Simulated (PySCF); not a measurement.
A species of formula C7H10O2S has this rotational fingerprint, computed with PBE0-D3(BJ)/def2-SVP geometry optimisation, gas phase in PySCF 2.14.0:

| Property | Result |
| --- | --- |
| Rotational constants | A = 1786, B = 1155, C = 836.0 MHz |
| Dipole components | \|μa\| = 3.47 D, \|μb\| = 3.45 D, \|μc\| = 1.07 D |
| Inertial defect | -115.87 u·Å² |
| κ | -0.33 |

Task: Which candidate fits, each taken in the one conformer that was computed?
A. `[CH2:1]=[CH:2][C:3]1=[CH:4][CH2:5][CH2:6][CH2:7][S:8]1(=[O:9])=[O:10]` with C1–C2–C3–C4 176°, C3–C4–C5–C6 12°, C4–C5–C6–C7 -47°, C5–C6–C7–S8 68°, C6–C7–S8–O9 -166°
B. `[CH3:1][CH2:2][CH2:3][C:4]1=[CH:5][CH:6]=[CH:7][S:8]1(=[O:9])=[O:10]` with C1–C2–C3–C4 -57°, C2–C3–C4–C5 128°
C. `[CH3:1][C:2]1=[CH:3][CH:4]=[CH:5][C@H:6]1[S:7]([CH3:8])(=[O:9])=[O:10]` with C5–C6–S7–C8 62°
D. `[CH2:1]=[C:2]([CH3:3])[C@@H:4]1[CH:5]=[CH:6][S:7](=[O:8])(=[O:9])[CH2:10]1` with C1–C2–C4–C5 -124°, C2–C4–C5–C6 -112°, C5–C6–S7–O8 103°, C6–S7–C10–C4 16°, C2–C4–C10–S7 106°

Result: A. It is C=CC1=CCCCS1(=O)=O, an asymmetric top, point group C1. The candidates at the same level (rigid rotor, commonest isotopes):

```tsv
SMILES	A (MHz)	B (MHz)	C (MHz)	μa (D)	μb (D)	μc (D)	Δ (u·Å²)	point group	rotor
CC1=CC=C[C@H]1S(C)(=O)=O	1813	1095	850.8	3.55	0.39	2.21	-146.21	C1	asymmetric top
CCCC1=CC=CS1(=O)=O	1795	1020	870.1	0.26	4.30	0.03	-196.06	C1	asymmetric top
C=CC1=CCCCS1(=O)=O	1786	1155	836.0	3.47	3.45	1.07	-115.87	C1	asymmetric top
C=C(C)[C@@H]1C=CS(=O)(=O)C1	2444	821.8	775.1	4.18	2.35	0.79	-169.75	C1	near-prolate asymmetric top
```

`CCCC1=CC=CS1(=O)=O` has B 12 % too low; `CC1=CC=C[C@H]1S(C)(=O)=O` has B 5 % too low; `C=C(C)[C@@H]1C=CS(=O)(=O)C1` has A 37 % too high. No structure here is proved a minimum.

Timing: 4 timed runs behind this (PBE0-D3(BJ)/def2-SVP geometry optimisation; inputs of 20 atoms) took 2.5 to 12 min of wall time each, on one thread (processor not recorded).
